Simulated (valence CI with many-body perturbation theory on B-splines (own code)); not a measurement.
# Level structure of Rg XXIX

Level of theory: valence CI with perturbative core correlation (CI+MBPT): five valence electrons over a frozen Dirac-Fock core [Xe] 4f14 5d10, a basis of 7 s, 7 p, 7 d, 7 f, 4 g, 2 h functions for each j, with the one-electron correlation potential Σ1, the two-electron term Σ2, the three-electron term Σ3, Breit, model QED; selected CI, second order for the rest, scaled by the run's own slope (own B-spline code, finite nucleus).

No measured spectrum was set against this ion. As an estimate, large intervals hold to a few tenths of a per cent, small ones and those within an open d or f shell to about a per cent. Among the levels kept, up to 1000 cm⁻¹ of a level comes from second order outside the variational space, and about a tenth of that is noise between levels of different J, which matters for small intervals. The start configuration was taken from a lighter ion of the sequence.

Levels 46 to 90 of 207, with energies above the lowest level, (5f5/2^4 6s) J=7/2. "Leading %" is the weight of the configuration and term that name the level; weights of strongly mixed levels are sums over their largest components and can fall short. In the jj column 3d3/2^4 stands for four electrons in 3d with j = 3/2. Lifetimes count E1, E2, E3, M1 and M2 decay at the calculated energies, and are blank where another channel may lead or the interval is too uncertain; long ones can be off by a factor of two.

| No. | Configuration | Term | J | E (eV) | Leading % | g | Lifetime | Leading jj |
| --- | --- | --- | --- | --- | --- | --- | --- | --- |
| 46 | 5f3.6s2 | 4S° | 3/2 | 13.198 | 18 | 1.477 | 82.6 μs | 5f5/2^4 5f7/2 (51 %) |
| 47 | 5f5 | 4G° | 11/2 | 13.283 | 24 | 1.138 | 207 μs | 5f5/2^4 5f7/2 (66 %) |
| 48 | 5f4.6s | 6D | 3/2 | 13.497 | 57 | 1.730 | 126 μs | 5f5/2^3 5f7/2 6s (89 %) |
| 49 | 5f3.6s2 | 4F° | 5/2 | 14.047 | 53 | 1.030 | 27.8 μs | 5f5/2^2 5f7/2 6s^2 (83 %) |
| 50 | 5f4.6s | 2G | 7/2 | 14.049 | 28 | 0.984 | 31.1 μs | 5f5/2^3 5f7/2 6s (93 %) |
| 51 | 5f3.6s2 | 2K° | 13/2 | 14.096 | 47 | 1.014 | 1.02 ms | 5f5/2^2 5f7/2 6s^2 (85 %) |
| 52 | 5f3.6s2 | 2G° | 7/2 | 14.173 | 46 | 0.994 | 6.62 μs | 5f5/2^2 5f7/2 6s^2 (89 %) |
| 53 | 5f3.6s2 | 4F° | 3/2 | 14.451 | 19 | 1.359 | 63.0 μs | 5f5/2^2 5f7/2 6s^2 (52 %) |
| 54 | 5f4.6s | 6G | 9/2 | 14.541 | 22 | 1.226 | 113 μs | 5f5/2^3 5f7/2 6s (72 %) |
| 55 | 5f4.6s | 6I | 13/2 | 14.560 | 41 | 1.076 | 133 μs | 5f5/2^2 5f7/2^2 6s (70 %) |
| 56 | 5f5 | 4I° | 9/2 | 14.674 | 24 | 1.013 | 45.1 μs | 5f5/2^3 5f7/2^2 (80 %) |
| 57 | 5f5 | 6F° | 5/2 | 14.829 | 30 | 0.906 | 35.7 μs | 5f5/2^3 5f7/2^2 (89 %) |
| 58 | 5f4.6s | 6D | 7/2 | 15.003 | 23 | 1.224 | 83.4 μs | 5f5/2^3 5f7/2 6s (67 %) |
| 59 | 5f4.6s | 6G | 11/2 | 15.033 | 24 | 1.156 | 95.0 μs | 5f5/2^2 5f7/2^2 6s (48 %) |
| 60 | 5f4.6s | 6D | 5/2 | 15.183 | 49 | 1.471 | 34.3 μs | 5f5/2^3 5f7/2 6s (60 %) |
| 61 | 5f5 | 4M° | 15/2 | 15.357 | 32 | 1.053 | 91.0 μs | 5f5/2^3 5f7/2^2 (78 %) |
| 62 | 5f4.6s | 6I | 15/2 | 15.394 | 49 | 1.106 | 156 μs | 5f5/2^2 5f7/2^2 6s (76 %) |
| 63 | 5f4.6s | 4I | 11/2 | 15.404 | 30 | 1.041 | 118 μs | 5f5/2^2 5f7/2^2 6s (68 %) |
| 64 | 5f4.6s | 4H | 13/2 | 15.412 | 34 | 1.180 | 108 μs | 5f5/2^3 5f7/2 6s (74 %) |
| 65 | 5f5 | 4F° | 3/2 | 15.422 | 49 | 0.771 | 53.6 μs | 5f5/2^3 5f7/2^2 (88 %) |
| 66 | 5f5 | 6H° | 11/2 | 15.424 | 38 | 1.035 | 90.1 μs | 5f5/2^3 5f7/2^2 (80 %) |
| 67 | 5f3.6s2 | 4G° | 7/2 | 15.434 | 50 | 1.087 | 31.4 μs | 5f5/2^2 5f7/2 6s^2 (81 %) |
| 68 | 5f5 | 2P° | 1/2 | 15.600 | 42 | 0.208 | 16.7 μs | 5f5/2^3 5f7/2^2 (73 %) |
| 69 | 5f3.6s2 | 2L° | 15/2 | 15.727 | 36 | 1.051 | 149 μs | 5f5/2^2 5f7/2 6s^2 (76 %) |
| 70 | 5f4.6s | 4D | 1/2 | 15.733 | 36 | 1.181 | 22.9 μs | 5f5/2^3 5f7/2 6s (82 %) |
| 71 | 5f5 | 6H° | 13/2 | 15.754 | 34 | 1.054 | 191 μs | 5f5/2^3 5f7/2^2 (84 %) |
| 72 | 5f5 | 2G° | 7/2 | 15.943 | 23 | 1.000 | 80.5 μs | 5f5/2^3 5f7/2^2 (64 %) |
| 73 | 5f4.6s | 6I | 17/2 | 16.061 | 36 | 1.122 | 167 μs | 5f5/2^2 5f7/2^2 6s (83 %) |
| 74 | 5f5 | 4M° | 17/2 | 16.399 | 54 | 1.019 | 171 μs | 5f5/2^3 5f7/2^2 (98 %) |
| 75 | 5f4.6s | 4H | 9/2 | 16.481 | 26 | 1.121 | 61.7 μs | 5f5/2^2 5f7/2^2 6s (88 %) |
| 76 | 5f3.6s2 | 4D° | 5/2 | 16.528 | 36 | 1.124 | 8.45 μs | 5f5/2^2 5f7/2 6s^2 (89 %) |
| 77 | 5f4.6s | 4K | 11/2 | 16.578 | 29 | 0.998 | 21.3 μs | 5f5/2^3 5f7/2 6s (81 %) |
| 78 | 5f3.6s2 | 4D° | 3/2 | 16.602 | 42 | 1.085 | 3.42 μs | 5f5/2^2 5f7/2 6s^2 (89 %) |
| 79 | 5f4.6s | 2G | 7/2 | 16.614 | 21 | 1.029 | 47.3 μs | 5f5/2^2 5f7/2^2 6s (82 %) |
| 80 | 5f4.6s | 6F | 5/2 | 16.726 | 33 | 1.060 | 27.3 μs | 5f5/2^2 5f7/2^2 6s (86 %) |
| 81 | 5f4.6s | 6F | 3/2 | 16.749 | 33 | 1.079 | 81.2 μs | 5f5/2^2 5f7/2^2 6s (87 %) |
| 82 | 5f4.6s | 4H | 7/2 | 16.772 | 19 | 1.084 | 21.5 μs | 5f5/2^3 5f7/2 6s (69 %) |
| 83 | 5f3.6s2 | 4D° | 1/2 | 16.775 | 53 | 0.287 | 5.93 μs | 5f5/2^2 5f7/2 6s^2 (80 %) |
| 84 | 5f3.6s2 | 2I° | 11/2 | 16.821 | 39 | 1.054 | 31.0 μs | 5f5/2^2 5f7/2 6s^2 (90 %) |
| 85 | 5f5 | 4G° | 7/2 | 16.866 | 40 | 1.011 | 30.1 μs | 5f5/2^3 5f7/2^2 (84 %) |
| 86 | 5f4.6s | 4I | 11/2 | 17.017 | 35 | 1.114 | 71.9 μs | 5f5/2^2 5f7/2^2 6s (88 %) |
| 87 | 5f4.6s | 4I | 13/2 | 17.085 | 43 | 0.990 | 52.5 μs | 5f5/2^2 5f7/2^2 6s (95 %) |
| 88 | 5f5 | 2D° | 5/2 | 17.106 | 19 | 1.125 | 13.3 μs | 5f5/2^3 5f7/2^2 (71 %) |
| 89 | 5f5 | 6F° | 9/2 | 17.163 | 30 | 1.072 | 20.2 μs | 5f5/2^3 5f7/2^2 (71 %) |
| 90 | 5f4.6s | 4F | 9/2 | 17.273 | 24 | 1.132 | 65.7 μs | 5f5/2^2 5f7/2^2 6s (86 %) |

Where two levels of one J and parity lie close, their mixing, g and order are uncertain.

The run behind this took 22 min of wall time on one thread of Intel Xeon at 2.3 GHz. The host was shared with other jobs.
